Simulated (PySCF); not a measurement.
F3OV, charge -1, doublet, at a GFN2-xTB geometry (such geometries of metal compounds can be far from the true shape) (the multiplicity is a formal guess).

Input for PySCF:
```python
from pyscf import gto, scf, dft, solvent

mol = gto.M(
    atom='''
V     0.039724    0.159070   -0.056511
O     1.008430    0.479226   -1.196833
F     0.842332   -1.059040    1.047225
F    -1.083340   -1.170411   -0.619906
F    -0.756891    1.396959    0.780949
''',
    basis='6-31g',
    charge=-1,
    spin=1,
    verbose=4,
)

mf = dft.UKS(mol)
mf.xc = 'm062x'
mf = mf.PCM()
mf.with_solvent.method = 'IEF-PCM'
mf.with_solvent.eps = 32.613
mf.kernel()
```

Question: What does this run give for the Mulliken (on the basis functions themselves) charges in atom order, <S^2>, total energy, number of basis functions?

Answer: 
```
Property                                                                                                     Result
------------------------------------------------------------------  -----------------------------------------------
Mulliken (on the basis functions themselves) charges in atom order  V1 1.25, O2 -0.58, F3 -0.57, F4 -0.57, F5 -0.52
<S^2>                                                                                                         0.760
total energy                                                                                          -1318.7513 Eh
number of basis functions                                                                                        63
```

These values belong to the state on which the SCF converged, which isn't shown to be the lowest.

Question: Roughly what does it cost on one core?

Answer: roughly 26 core-seconds.
